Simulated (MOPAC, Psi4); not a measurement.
Torsional profile of SMILES CSC[Si](C)(C)C (C₅H₁₄SSi). Scanned: dihedral C1–S2–C3–Si4; all other coordinates were relaxed at GFN2-xTB. Points at φ and −φ are mirror images. Heavy atoms are numbered in the order of the SMILES CSC[Si](C)(C)C, hydrogens after them in the order of the atoms that carry them; the mirror image has the same energies with the sign of each dihedral reversed.

- PM6, restricted, heats of formation // GFN2-xTB (MOPAC)
- PBE-D3(BJ)/def2-SVP // GFN2-xTB (Psi4)

Energies relative to the lowest point of each profile, in kcal/mol:

```
φ / °  PM6
-----  ---
-160   0.2
-140   0.5
-120   0.8
-100   0.8
-80    1.3
-40    2.1
-20    2.6
0      3.0
20     2.6
60     1.7
100    0.8
160    0.2
```

Task: Predict the corresponding PBE-D3(BJ)/def2-SVP column.

Result: -160: 0.3; -140: 1.0; -120: 1.3; -100: 0.6; -80: 1.1; -40: 2.3; -20: 3.8; 0: 4.8; 20: 3.8; 60: 1.4; 100: 0.6; 160: 0.3 (kcal/mol).
